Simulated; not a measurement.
Q: All-electron atom: Pu1.5+ in [Hg] 5f(up 3, down 3) 7s2 6p(up 2.25, down 2.25) (fractional occupations, a model configuration). All-electron calculation, scalar-relativistic Kohn-Sham, LDA (Slater exchange, Perdew-Wang correlation), spin-polarised, spherical densities, finite nucleus; Fermi nuclear charge, rms radius 5.8948 fm. Program: a radial shooting solver on a logarithmic mesh with Libxc functionals. Some entries of the table are withheld. Estimate them.

| orbital | occ. | eigenvalue (eV) | <r> (bohr) |
|---|---|---|---|
| 1s | 2 | -122101.3 | 0.01323 |
| 2s | 2 | (1) | 0.05552 |
| 2p | 6 | -19017.14 | 0.05201 |
| 3s | 2 | -5866.885 | 0.1433 |
| 3p | 6 | -4756.908 | 0.1479 |
| 3d | 10 | -3820.440 | (2) |
| 4s | 2 | -1523.142 | (3) |
| 4p | 6 | -1160.587 | 0.3343 |
| 4d | 10 | -805.3152 | 0.3464 |
| 4f | 14 | -432.4763 | (4) |
| 5s | 2 | -352.3982 | 0.6392 |
| 5p | 6 | -238.6104 | (5) |
| 5d | 10 | -121.6742 | 0.8435 |
| 6s | 2 | -64.5119 | 1.404 |
| 6p | 4.5 | -37.2107 | 1.729 |
| 5f | 6 | -17.2891 | (6) |
| 7s | 2 | -14.0696 | 3.388 |

A: 
(1) 2s eigenvalue (eV): -23034.76
(2) 3d <r> (bohr): 0.1347
(3) 4s <r> (bohr): 0.3096
(4) 4f <r> (bohr): 0.3405
(5) 5p <r> (bohr): 0.7209
(6) 5f <r> (bohr): 1.326

The run behind this took 0.45 s on one thread (processor not recorded).
